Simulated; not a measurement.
Ideal-gas functions of `F/C(Cl)=C\C(F)F` at 400 K and 1 bar, from a frequency run at PBE0-D4/def2-TZVP.

Molar mass 130.5 g/mol, point group Cs (symmetry number 1), electronic degeneracy 1, moments of inertia 107.218, 513.606, 530.508 u Å². Harmonic wavenumbers (cm⁻¹, unscaled): 50, 110, 169, 296, 447, 452, 493, 583, 614, 844, 858, 1049, 1092, 1147, 1167, 1301, 1367, 1433, 1760, 3116, 3246.

Use S(trans) = R[1.5 ln M + 2.5 ln T − 1.1517]; rotational temperatures θ = 24.2544 K / I; S(rot) = R[ln(√π/σ · √(T³/θAθBθC)) + 1.5]; for each mode x = 1.438777 ν̃/T, S = R[x/(eˣ − 1) − ln(1 − e⁻ˣ)] and H = RT x/(eˣ − 1); 1 cm⁻¹ = 0.0119627 kJ/mol; R = 8.31446 J/(mol·K).

Q: By hand: the entropy, in J/(mol·K).

A: Translation 175.7. Rotation: θ = 0.2262, 0.0472, 0.0457 K, giving 123.7. Vibration, mode by mode: 22.59, 16.08, 12.58, 8.18, 5.21, 5.13, 4.56, 3.53, 3.23, 1.68, 1.62, 0.93, 0.82, 0.70, 0.66, 0.44, 0.36, 0.30, 0.11, 0.00, 0.00, in all 88.7. Electronic 0.0. Sum 388.1 J/(mol·K).

Q: By hand: H − E and G − E in kJ/mol, counted from the electronic energy.

A: Zero-point energy ½ × 21594 × 0.0119627 = 129.2; thermal vibration 18.2; translation, rotation and pV give 4 RT = 13.3. H − E = 160.7 kJ/mol, and G − E = 160.7 − 400 × 388.1/1000 = 5.5 kJ/mol.

Vibration gives 23 % of the entropy, 38.7 J/(mol·K) of it from the modes under 150 cm⁻¹: soft modes count most, and the harmonic formula is weakest for them. The sum counts one conformer and one mirror image; others add a mixing term.

Wall times of runs on this molecule (9 atoms): PBE0-D4/def2-TZVP relaxation, 31 s; PBE0-D4/def2-TZVP vibrational analysis, 2.5 min. They ran on 4 threads (processor not recorded). The program was a development build.
